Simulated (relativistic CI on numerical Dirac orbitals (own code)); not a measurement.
## Level scheme of Lr LI

Calculated at this level of theory: Dirac-Coulomb-Breit CI, orbitals from a KLI potential per configuration, model QED, unscaled Slater integrals (own radial code, finite nucleus).

Configurations in the expansion (outside the closed core [Ar] 3d10 4p6 4d10): 4s2 4f7, 4s2 4f6 5s, 4s2 4f5 5s2, 4s 4f8, 4f9, 4f7 5s2. Levels of other configurations are missing.

The lowest level is 4s2 4f7 4D°_7/2, with 21 % of that term; Hund's rules for 4s2 4f7 give 8S° with J = 7/2, of which the calculation keeps J, while another term leads.

```csv
No.,Configuration,Term,J,E (cm⁻¹),%,Next component (%),Lifetime (s)
1,4s2 4f7,4D°,7/2,0,21,15 6P°,
2,4s2 4f7,8S°,7/2,143371,23,22 6P°,6.55e-06
3,4s2 4f7,4H°,9/2,202537,23,18 4G°,8.25e-06
4,4s2 4f7,4D°,5/2,202840,20,20 4F°,4.02e-06
5,4s2 4f7,4K°,17/2,215738,29,25 2L°,
6,4s2 4f7,4D°,7/2,237340,15,13 2F°,3.67e-05
7,4s2 4f7,2H°,11/2,237803,19,17 4G°,1.48e-03
8,4s2 4f7,2I°,13/2,244712,22,20 4H°,2.47e-01
9,4s2 4f7,4S°,3/2,252254,20,20 6P°,3.65e-04
10,4s2 4f7,2G°,9/2,258990,17,16 4G°,7.07e-05
11,4s2 4f7,4I°,15/2,268079,20,20 4K°,6.06e-04
12,4s2 4f7,4H°,11/2,290374,20,17 6G°,3.89e-04
13,4s2 4f7,4D°,5/2,294198,20,15 4F°,3.54e-05
14,4s2 4f7,4H°,13/2,307831,20,18 4I°,7.84e-04
15,4s2 4f7,4F°,7/2,315159,21,17 4G°,1.45e-05
16,4s2 4f7,4D°,3/2,327266,31,22 4F°,7.93e-05
17,4s2 4f7,8S°,7/2,332481,24,19 2F°,3.28e-06
18,4s2 4f7,4D°,1/2,348560,59,20 2P°,2.29e-03
19,4s2 4f7,4G°,9/2,351545,21,21 2G°,1.40e-04
20,4s2 4f7,6D°,9/2,374406,26,23 6I°,4.25e-06
21,4s2 4f7,6I°,17/2,384108,34,24 4N°,6.20e-06
22,4s2 4f7,6P°,5/2,392052,33,17 4G°,2.53e-06
23,4s2 4f7,6I°,11/2,394932,37,17 4G°,6.18e-06
24,4s2 4f7,2F°,5/2,403051,34,20 4G°,2.58e-05
25,4s2 4f7,6D°,7/2,403838,27,18 6I°,4.26e-06
26,4s2 4f7,6I°,15/2,406541,34,20 4K°,8.21e-06
27,4s2 4f7,6I°,13/2,407375,40,14 4H°,8.70e-06
28,4s2 4f7,2O°,23/2,418244,43,34 4N°,
29,4s2 4f7,6D°,3/2,419480,17,16 6F°,2.93e-06
30,4s2 4f7,4N°,19/2,419570,31,30 2M°,1.44e-05
```

Energies count from the lowest computed level; ° marks odd parity; lifetimes are radiative, by E1, M1, E2, M2 decay to levels of this space only; some are left blank where a channel outside the calculation adds to the decay or the decay crosses a small, uncertain gap.

The mean weight of the leading LS term, summed over parents, in these 30 levels is 27 %, and that of the leading jj configuration (from the same eigenvectors) 87 %, so jj coupling describes them better and the LS labels are nominal.

At this charge energies of transitions that change n are usually good to better than 1 %, and those within a shell (Δn = 0) to a few per cent.

LS names give the leading component of a level, which can be under half, so a name can repeat, a term be missing and a line seem to break the LS rules.

Timing: the run behind this took 0.74 s (wall time) on one thread (processor not recorded).
